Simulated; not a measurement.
K III, configuration [Ne] 3s2 3p4 4p1 (not the ground configuration). All-electron calculation, scalar-relativistic Kohn-Sham, r2SCAN, spin-unpolarised, spherical densities, finite nucleus; meta-GGA in the generalised Kohn-Sham scheme; Fermi nuclear charge, rms radius 3.4349 fm. Program: a radial shooting solver on a logarithmic mesh with Libxc functionals.

X-ray form factor f0, the Fourier transform of the density (f0(0) = 17):

| sin(theta)/lambda (1/angstrom) | f0 (electrons) |
|---|---|
| 0.05 | 16.513 |
| 0.1 | 15.398 |
| 0.15 | 14.178 |
| 0.2 | 13.027 |
| 0.25 | 11.926 |
| 0.3 | 10.885 |
| 0.4 | 9.152 |
| 0.5 | 7.962 |
| 0.6 | 7.149 |
| 0.8 | 5.939 |
| 1 | 4.835 |
| 1.25 | 3.617 |
| 1.5 | 2.714 |
| 2 | 1.747 |

Run time: the run behind this took 0.07 s (wall time) on one thread (processor not recorded).
